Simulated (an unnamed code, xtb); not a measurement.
One start, two levels: C3H10Ge (intended: SMILES C[CH](C)[GeH3]), force-field geometry of the drawing.

```xyz
14

C     -1.3498    -0.6472     0.3021
C     -0.0297     0.1024     0.4760
C      1.1519    -0.8661     0.5052
Ge     0.2008     1.3883    -0.9772
H     -1.4982    -1.3599     1.1412
H     -1.3567    -1.2108    -0.6555
H     -2.1967     0.0714     0.3024
H     -0.0582     0.6646     1.4342
H      1.0389    -1.5820     1.3471
H      1.2145    -1.4358    -0.4468
H      2.0990    -0.3045     0.6511
H      1.5273     2.1634    -0.7729
H     -0.9874     2.3834    -0.9770
H      0.2444     0.6326    -2.3297
```
Charge 0, spin multiplicity 1.

With GFN2-xTB in xtb 6.7.1 the first stationary point (minimum) lies 0.136 eV below the start; the intended bonds are there; point group Cs.

Task: What does PBE0/def2-TZVP, restricted in the unnamed code give from the same start?

Result: The same connectivity: the first stationary point (minimum) lies 0.059 eV below the start; the intended bonds are there; point group Cs.
Bond lengths (Å): C1–C2 1.523, C1–H5 1.095, C1–H6 1.094, C1–H7 1.093, C2–C3 1.523, C2–Ge4 1.971, C2–H8 1.096, C3–H9 1.095, C3–H10 1.094, C3–H11 1.093, Ge4–H12 1.541, Ge4–H13 1.541, Ge4–H14 1.542; angles (°): C2–C1–H5 110.8, C2–C1–H6 111.3, C2–C1–H7 112.1, H5–C1–H6 107.2, H5–C1–H7 107.6, H6–C1–H7 107.6, C1–C2–C3 111.7, C1–C2–Ge4 110.9, C1–C2–H8 108.8, C3–C2–Ge4 110.9, C3–C2–H8 108.8, Ge4–C2–H8 105.5, C2–C3–H9 110.8, C2–C3–H10 111.3 (the first ones only). The multiplicity was held at 1; other spin states were not compared, and one may lie lower. Bonds are judged by distance (1.2 times the sum of covalent radii, 1.32 for bridging hydrogen, 1.5 where pieces are held stiffly; atoms across a flat four-ring of two O, N, S or halogen bridges, and doubly bridged s-block atoms, are not joined).
